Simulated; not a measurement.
Problem. Spin polarisation of the 4d5 shell in the technetium ion Tc2+. Start: [Kr] 4d(up 2.5, down 2.5); electrons of 4d are moved from spin down to spin up, other shells keep equal spins. All-electron calculation, scalar-relativistic Kohn-Sham, BLYP, spin-polarised, spherical densities, finite nucleus; Fermi nuclear charge, rms radius of each element as measured or else 0.836 A^(1/3) + 0.57 fm. Program: a radial shooting solver on a logarithmic mesh with Libxc functionals. Estimate the energy gained and the exchange splitting at a moment of 5 Bohr magnetons.

Solution. At moment 5 the spin-polarisation energy is -4.114 eV and the 4d exchange splitting 3.173 eV, that is 0.635 eV per Bohr magneton; E = -I m^2/4 would give I = 0.658 eV.

Of two timed runs behind this, the shorter took 0.18 s of wall time and the longer 0.19 s, on one thread (processor not recorded).
